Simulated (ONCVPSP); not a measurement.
## Tm (Z = 69) ONCV: all-electron and pseudo phase curves

* Element: thulium (Tm)
* Generator: ONCVPSP 4.0.1
* Type: optimised norm-conserving Vanderbilt (ONCV)
* Functional: PBEsol
* Relativity: scalar-relativistic
* Frozen core: [Kr] 4d10 4f12
* Valence charge: 11
* Reference configuration: 5s2 5p6 5d1 6s0.5 (charge +1.5)
* Partial waves: 5s+6s: rc 2.25 bohr, ncon 3, nbas 7, qcut 5 1/bohr, 3 projectors, debl 0.2 Ha; 5p: rc 2.40 bohr, ncon 5, nbas 8, qcut 5.5 1/bohr, 2 projectors, debl 0.4 Ha; 5d: rc 2.35 bohr, ncon 4, nbas 7, qcut 4.1 1/bohr, 3 projectors, debl 0.5 Ha
* Local potential: polynomial inside 1.70 bohr (lpopt 5, dvloc0 0 Ha)
* Core correction: Teter function, fcfact 4, rcfact 1.25

In the s channel the program set the typed energies aside and used -2.503, -0.473, 0.250 Ha. In the p channel the program set the typed energies aside and used -1.500, 0.250 Ha.

The phase is arctan(r·R′/R) of the radial function R(r), unwrapped; energies in Ha, scanned from -4 to 5 Ha. A pole is an energy at which the radial function vanishes at the test radius. The pseudo phase is shifted by a multiple of π to meet the all-electron one at the reference energy, and phase errors are pseudo minus all-electron; the curves can meet again beyond the range given. Levels narrower than the energy grid can be missing from the lists of poles.

```json
{"channel": "s", "radius (bohr)": "2.28", "reference energy (Ha)": "-0.47", "poles, all-electron": "-2.40, 2.45", "poles, pseudo": "-2.40, 2.45", "unbroken range about the reference energy with phases within 0.05 rad": "below 4.8", "phase error 1 Ha above the reference energy (rad)": "+0.000"}
{"channel": "p", "radius (bohr)": "2.43", "reference energy (Ha)": "-1.50", "poles, all-electron": "-1.33, 2.75", "poles, pseudo": "-1.33, 2.72", "unbroken range about the reference energy with phases within 0.05 rad": "below 4.3", "phase error 1 Ha above the reference energy (rad)": "-0.000"}
{"channel": "d", "radius (bohr)": "2.39", "reference energy (Ha)": "-0.42", "poles, all-electron": "0.26, 4.55", "poles, pseudo": "0.26, 4.58", "unbroken range about the reference energy with phases within 0.05 rad": "below 1.3", "phase error 1 Ha above the reference energy (rad)": "-0.000"}
```

Note: no bound ghost flagged; GHOST(+) flagged for d at 34.9 eV, s at 206.6 eV.

Phases in the p channel:

| E (Ha) | all-electron | pseudo |
| --- | --- | --- |
| -3.98 | 1.370 | 1.370 |
| -3.50 | 1.345 | 1.345 |
| -3.02 | 1.310 | 1.310 |
| -2.54 | 1.245 | 1.245 |
| -2.06 | 1.060 | 1.060 |
| -1.58 | -1.067 | -1.067 |
| -1.10 | -1.712 | -1.712 |
| -0.62 | -1.909 | -1.909 |
| -0.14 | -2.247 | -2.247 |
| 0.34 | -3.345 | -3.345 |
| 0.82 | -4.234 | -4.234 |
| 1.30 | -4.486 | -4.487 |
| 1.78 | -4.596 | -4.597 |
| 2.26 | -4.662 | -4.664 |
| 2.74 | -4.712 | -4.714 |
| 3.22 | -4.756 | -4.762 |
| 3.70 | -4.805 | -4.817 |
| 4.18 | -4.873 | -4.908 |
| 4.66 | -5.004 | -5.159 |

Run time: the ONCVPSP run behind this needed 8.3 s (wall time) on one thread (processor not recorded).
